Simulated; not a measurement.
Program: an electronic-structure code.

Input file:

```yaml
crystal:
  periodic: [false, false, false]
  atoms:
    - { symbol: C, position_ang: [-1.774325, 0.626124, 0.181766] }
    - { symbol: Si, position_ang: [-0.185749, 0.716195, 1.22214] }
    - { symbol: Ga, position_ang: [1.654898, -0.464699, 0.182965] }
    - { symbol: P, position_ang: [1.19044, -1.937252, -1.574891] }
    - { symbol: H, position_ang: [-2.081279, -0.428646, 0.022051] }
    - { symbol: H, position_ang: [-1.619483, 1.090086, -0.814731] }
    - { symbol: H, position_ang: [-2.608074, 1.156728, 0.68537] }
    - { symbol: H, position_ang: [-0.434653, 0.114953, 2.589776] }
    - { symbol: H, position_ang: [0.196327, 2.162264, 1.45537] }
    - { symbol: H, position_ang: [3.152589, -0.460092, 0.713068] }
    - { symbol: H, position_ang: [2.32323, -1.567348, -2.382565] }
    - { symbol: H, position_ang: [0.26318, -1.063514, -2.246218] }
basis:
  gaussian: { orbitals: def2-SVP }
hamiltonian:
  xc: pbe
  dispersion: d4
neb:
  order_check: false
  images: 7
  f_tol: 0.05
  max_iterations: 8
  initial_path: idpp
  final_atoms:
    - { symbol: C, position_ang: [-1.75689094, 0.76176535, 0.13863805] }
    - { symbol: Si, position_ang: [-0.20011374, 0.66537232, 1.22339162] }
    - { symbol: Ga, position_ang: [1.70151451, -0.21015608, 0.00835851] }
    - { symbol: P, position_ang: [1.33852817, -1.14720828, -2.10488902] }
    - { symbol: H, position_ang: [-1.99825925, -0.23307614, -0.28900445] }
    - { symbol: H, position_ang: [-1.60737023, 1.46726017, -0.70420885] }
    - { symbol: H, position_ang: [-2.63059736, 1.10566453, 0.72802724] }
    - { symbol: H, position_ang: [-0.45483386, -0.26312404, 2.39292008] }
    - { symbol: H, position_ang: [0.10346711, 2.02260095, 1.81704904] }
    - { symbol: H, position_ang: [3.2176085, -0.09228036, 0.46627733] }
    - { symbol: H, position_ang: [2.22023432, -2.27035103, -1.91741242] }
    - { symbol: H, position_ang: [0.14381378, -1.86166839, -1.72504612] }
  spring: -5.0
```

Run as:

```bash
$ dft run input.yaml --threads 2 --pin off --max-ram 3072MiB --backend cpu --events-out ev --progress --plain --runs-dir out
```

Question: What does the program answer?

Answer: The program refused the input.

```
Error: invalid value for `neb.spring`: must be finite and > 0; got -5 eV/Å²
```

Cost: the PBE-D4/def2-SVP path search behind this (12 atoms in its input) lasted 0.02 s of wall time on 2 threads of Arm Neoverse V1. The host was shared with other jobs. The program was a development build.
